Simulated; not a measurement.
Species: No+. Configuration: [Rn] 5f12 7s1 7p2 (not the ground configuration). All-electron calculation, Dirac Kohn-Sham, PBE, spin-unpolarised, spherical densities, point nucleus; open shells are shared between the two j in proportion to 2j + 1. Program: a radial shooting solver on a logarithmic mesh with Libxc functionals.

Normalised radial functions P(r) = r R(r) (large component), r in bohr:

r	5f7/2	7p3/2
0.001105	0.0000	0.0008
0.001799	0.0000	0.0018
0.002931	0.0000	0.0042
0.004737	0.0000	0.0093
0.007717	0.0001	0.0195
0.01257	0.0005	0.0368
0.02032	0.0030	0.0565
0.0331	0.0152	0.0574
0.05392	0.0652	0.0026
0.08784	0.2164	-0.0786
0.142	0.4788	-0.0240
0.2312	0.5466	0.1155
0.3767	-0.0897	-0.0543
0.6088	-0.9462	-0.1313
0.9918	-0.9910	0.2201
1.616	-0.4857	0.1439
2.632	-0.1227	-0.3925
4.253	-0.0139	-0.5490
6.929	-0.0004	-0.2027
11.29	0.0000	-0.0166

5f7/2: eigenvalue -27.712 eV, 1 radial node at r = 0.360 bohr, <r> = 0.997 bohr, 90 % of the charge inside 1.57 bohr. 7p3/2: eigenvalue -7.681 eV, 5 radial nodes at r = 0.0547, 0.152, 0.343, 0.743, 1.86 bohr, <r> = 4.18 bohr, 90 % of the charge inside 6.00 bohr.

The calculation behind this took 0.24 s (wall time) on one thread (processor not recorded).
